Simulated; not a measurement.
Consider the cleavage of the Si–B bond: `CB[SiH2]N` + `[AlH2][SH]` → `N[SiH2][S][AlH2]` + `BC`.

Gas-phase electronic energies from the program, PBE0-D4/def2-TZVP geometries. CCSD(T)/CBS adds triple-zeta CCSD(T) − MP2 to the extrapolated MP2 energy (def2 sets, frozen cores). This one scheme is used for every species. DFT in def2-TZVPP. B3LYP here is the variant with VWN-RPA as its local correlation; programs differ in this. HSE06 is defined as in plane-wave codes. Each species was taken in one conformer, which may not be the lowest.

CCSD(T)/CBS gives -98.5 kJ/mol.

Question: Another level gave -95.5 kJ/mol. Which?
A. B3LYP-D4/def2-TZVPP
B. HSE06/def2-TZVPP
C. PBE/def2-TZVPP
D. ωB97M-V/def2-TZVPP

Answer: A. B3LYP-D4 -95.5, HSE06 -91.2, ωB97M-V -99.9, PBE -85.9 kJ/mol.

Largest T1 diagnostic among the species: 0.011.

The D4 term adds −6.0 kJ/mol with B3LYP and −3.1 kJ/mol with PBE0; it sums over pairs of atoms, weighted by their polarisabilities, and B3LYP, whose exchange is more repulsive, gets the larger term. From PBE to PBE0 (25 % exact exchange), in def2-TZVPP and without D4, ΔE moves by −5.1 kJ/mol.

CCSD(T)/CBS has its own doubt, a few kJ/mol and more with outer-core shells, so smaller differences from it don't rank the levels.

Wall-clock times of runs on species here (5 to 12 atoms): PBE0-D4/def2-TZVPP single point (4 runs), 1.3 to 5.5 s each; CCSD(T)/def2-TZVPP single point (4 runs), 5.5 s to 9.4 min each. They ran on 2 threads of Arm Neoverse V1 or Arm Neoverse V2 (where recorded). Some hosts were shared, and the program was a development build.
